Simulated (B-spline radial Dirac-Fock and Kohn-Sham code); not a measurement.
## Core and valence levels of Rn¹¹⁺

System: radon as Rn¹¹⁺ in the configuration [Xe] 4f14 5d7; nuclear rms radius 5.6915 fm (A = 222).

Input file task.json (cfg lists n, l and occupation; rrms is the nuclear radius in fm):

```json
{"items": [{
  "Z": 86,
  "q": 11,
  "cfg": [[1, 0, 2], [2, 0, 2], [2, 1, 6], [3, 0, 2], [3, 1, 6], [3, 2, 10], [4, 0, 2], [4, 1, 6], [4, 2, 10], [4, 3, 14], [5, 0, 2], [5, 1, 6], [5, 2, 7]],
  "A": 222,
  "rrms": 5.6915,
  "do": ["binding"]
}]}
```

Run with: `python xray_run.py task.json out`

Calculated with an atomic code on a B-spline grid, using Dirac-Fock (average of configuration) total-energy differences with a finite nucleus, the Breit interaction including its frequency dependence, and self-energy and vacuum-polarisation corrections. No correlation. Energies are counted from the vacuum level. Subshells whose hole state is unreliable or did not converge are left out.

All terms are in eV, carry their sign (relaxation lowers the binding energy) and add up to the binding energy; ⟨r⟩ is the mean radius of the orbital in the initial state.

```csv
subshell,−ε (Koopmans),relaxation,Breit,QED,binding energy,⟨r⟩ (bohr)
K,99262.6,-93.10,-379.99,-201.79,98587.7,0.015
L1,18380.9,-53.71,-45.51,-31.99,18249.7,0.062
L2,17660.9,-59.02,-75.26,-1.55,17525.1,0.051
L3,14906.2,-54.15,-42.22,-3.86,14806.0,0.060
M1,4719.8,-28.04,-8.73,-7.52,4675.5,0.162
M2,4395.2,-29.43,-14.84,-0.58,4350.4,0.153
M3,3764.7,-26.77,-7.72,-1.01,3729.2,0.170
M5,3112.7,-29.26,-4.25,0.20,3079.3,0.153
N1,1302.3,-9.96,-1.93,-1.94,1288.4,0.356
N2,1158.2,-10.02,-3.34,-0.11,1144.8,0.356
N3,997.5,-8.63,-1.50,-0.22,987.1,0.390
N5,733.9,-8.40,-0.50,0.07,725.0,0.402
N6,428.0,-8.72,0.06,0.12,419.4,0.401
N7,420.7,-8.49,0.28,0.09,412.6,0.407
O1,398.9,-1.74,-0.41,-0.45,396.3,0.764
O2,342.8,-1.60,-0.68,-0.02,340.5,0.799
O3,307.2,-1.27,-0.28,-0.04,305.6,0.868
"O4,5",221.3,-0.91,-0.08,0.02,220.3,0.996
```

For the deepest level, K (1s), the Breit terms make up -0.385 % of the binding energy, QED -0.205 % and orbital relaxation -0.094 %.

Spin-orbit splittings: 2p 2719.1 eV, 3p 621.1 eV, 4p 157.6 eV, 4f 6.84 eV, 5p 34.87 eV.

Going to the tabulated ground configuration of the next ion removes an electron from O4,5 (5d), computed at 220.3 eV. NIST lists 218 ± 2.5 eV as the ionisation energy of this species (theoretical), -2.29 eV from the computed value, within the stated uncertainty.
